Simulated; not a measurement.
C₃H₁₂AsIn, charge +1, doublet, geometry from GFN2-xTB (such geometries of metal compounds can be far from the true shape) (a state made from the parent by changing its charge; the spin is typed, not shown lowest) (all electrons, no relativity); BLYP/STO-3G.

A correct input:

Here is a job for the program.
Input:
```yaml
crystal:
  periodic: [false, false, false]
  atoms:
    - {symbol: In, position_ang: [-0.01769784, 0.36759363, 0.89775129]}
    - {symbol: C, position_ang: [2.18799080, 1.16977293, 0.70122461]}
    - {symbol: H, position_ang: [2.76210586, 0.42379118, 1.23999753]}
    - {symbol: H, position_ang: [2.22758861, 2.15105131, 1.16173724]}
    - {symbol: H, position_ang: [2.39608785, 1.18612194, -0.36408780]}
    - {symbol: C, position_ang: [-0.98582131, -1.25084585, 2.09430197]}
    - {symbol: H, position_ang: [-1.95685272, -1.46855813, 1.64932627]}
    - {symbol: H, position_ang: [-1.10815503, -0.91613224, 3.12349966]}
    - {symbol: H, position_ang: [-0.34276915, -2.13023535, 2.05762486]}
    - {symbol: C, position_ang: [-0.68393802, 2.39536661, -0.09689251]}
    - {symbol: H, position_ang: [-0.51177652, 3.17973777, 0.63233389]}
    - {symbol: H, position_ang: [-1.73740560, 2.22377920, -0.29208272]}
    - {symbol: H, position_ang: [-0.09121499, 2.51145826, -0.99882864]}
    - {symbol: As, position_ang: [-0.10355377, -1.05252541, -1.83875029]}
    - {symbol: H, position_ang: [0.55474527, -2.35296501, -2.13200987]}
    - {symbol: H, position_ang: [0.36386285, -0.46921095, -3.12825232]}
    - {symbol: H, position_ang: [-1.38113689, -1.50334922, -2.45211569]}
basis:
  gaussian:
    orbitals: STO-3G
hamiltonian:
  xc: blyp
total_charge: 1
magnetization: {spin_polarized: true, initial_magnetization: 1}
```

It converges to -8015.02321 Eh.

Edit:
Input:
```diff
   gaussian:
-    orbitals: STO-3G
+    orbital: STO-3G
 hamiltonian:
```

Predict the outcome of the edited job.

A key is misspelt. The program stops before any SCF cycle: `Error: YAML parse error: error: line 23 column 5: unknown field 'orbital', expected one of orbitals, fitting, final_grid, nuclear_model, ghost_atoms, point_charges, symmetry_tolerance_ang, pivot_positions_ang, initial_orbitals, maximum_overlap, occupation`.

Edit:
```diff
 crystal:
-  periodic: [false, false, false]
   atoms:
```

Predict the outcome of the edited job.

periodic was left out. The program stops before any SCF cycle: `Error: YAML parse error: error: line 2 column 3: crystal: missing field 'lattice' (a structure is typed as 'lattice' and 'atoms', a molecule's as 'atoms' in Å alone, or read from a run's directory, 'checkpoint')`.

Edit:
```diff
 total_charge: 1
-magnetization: {spin_polarized: true, initial_magnetization: 1}
+magnetization: {spin_polarized: true, initial_magnetization: 2}
```

Predict the outcome of the edited job.

initial_magnetization was given the multiplicity, not the unpaired electrons. The program stops before any SCF cycle: `Error: a molecule whose nuclei and cores have a total charge of 112 cannot have a net charge of 1 together with 2 unpaired electrons`.

Edit:
Input:
```diff
   gaussian:
-    orbitals: STO-3G
+  orbitals: STO-3G
 hamiltonian:
```

Predict the outcome of the edited job.

The block under gaussian lost its indent. The program stops before any SCF cycle: `Error: YAML parse error: error: line 22 column 11: 'gaussian:' is empty; name the basis at 'orbitals', or remove the key`.

Edit:
Input:
```diff
   atoms:
-    - {symbol: In, position_ang: [-0.01769784, 0.36759363, 0.89775129]}
-    - {symbol: C, position_ang: [2.18799080, 1.16977293, 0.70122461]}
-    - {symbol: H, position_ang: [2.76210586, 0.42379118, 1.23999753]}
-    - {symbol: H, position_ang: [2.22758861, 2.15105131, 1.16173724]}
-    - {symbol: H, position_ang: [2.39608785, 1.18612194, -0.36408780]}
-    - {symbol: C, position_ang: [-0.98582131, -1.25084585, 2.09430197]}
-    - {symbol: H, position_ang: [-1.95685272, -1.46855813, 1.64932627]}
-    - {symbol: H, position_ang: [-1.10815503, -0.91613224, 3.12349966]}
-    - {symbol: H, position_ang: [-0.34276915, -2.13023535, 2.05762486]}
-    - {symbol: C, position_ang: [-0.68393802, 2.39536661, -0.09689251]}
-    - {symbol: H, position_ang: [-0.51177652, 3.17973777, 0.63233389]}
-    - {symbol: H, position_ang: [-1.73740560, 2.22377920, -0.29208272]}
-    - {symbol: H, position_ang: [-0.09121499, 2.51145826, -0.99882864]}
-    - {symbol: As, position_ang: [-0.10355377, -1.05252541, -1.83875029]}
-    - {symbol: H, position_ang: [0.55474527, -2.35296501, -2.13200987]}
-    - {symbol: H, position_ang: [0.36386285, -0.46921095, -3.12825232]}
-    - {symbol: H, position_ang: [-1.38113689, -1.50334922, -2.45211569]}
+    - {symbol: In, position_ang: [-0.03344407, 0.69465129, 1.69650407]}
+    - {symbol: C, position_ang: [4.13470338, 2.21055047, 1.32512246]}
+    - {symbol: H, position_ang: [5.21962360, 0.80084926, 2.34325573]}
+    - {symbol: H, position_ang: [4.20953239, 4.06489786, 2.19536521]}
+    - {symbol: H, position_ang: [4.52794981, 2.24144562, -0.68802623]}
+    - {symbol: C, position_ang: [-1.86293228, -2.36375608, 3.95765715]}
+    - {symbol: H, position_ang: [-3.69791571, -2.77517266, 3.11677494]}
+    - {symbol: H, position_ang: [-2.09410951, -1.73123903, 5.90255891]}
+    - {symbol: H, position_ang: [-0.64773982, -4.02556139, 3.88834745]}
+    - {symbol: C, position_ang: [-1.29245554, 4.52658686, -0.18310031]}
+    - {symbol: H, position_ang: [-0.96711746, 6.00883353, 1.19493787]}
+    - {symbol: H, position_ang: [-3.28322075, 4.20233365, -0.55195635]}
+    - {symbol: H, position_ang: [-0.17237135, 4.74596828, -1.88751258]}
+    - {symbol: As, position_ang: [-0.19568826, -1.98898476, -3.47473446]}
+    - {symbol: H, position_ang: [1.04831663, -4.44645945, -4.02891475]}
+    - {symbol: H, position_ang: [0.68760113, -0.88668019, -5.91154013]}
+    - {symbol: H, position_ang: [-2.60997046, -2.84091830, -4.63382708]}
 basis:
```

Predict the outcome of the edited job.

Coordinates in bohr were typed under position_ang. The run ends without an error, but with the wrong result: -8012.84229 Eh against -8015.02321 Eh for the correct input (2.18 Eh). Signs: <S^2> 4.60 in place of 0.75.
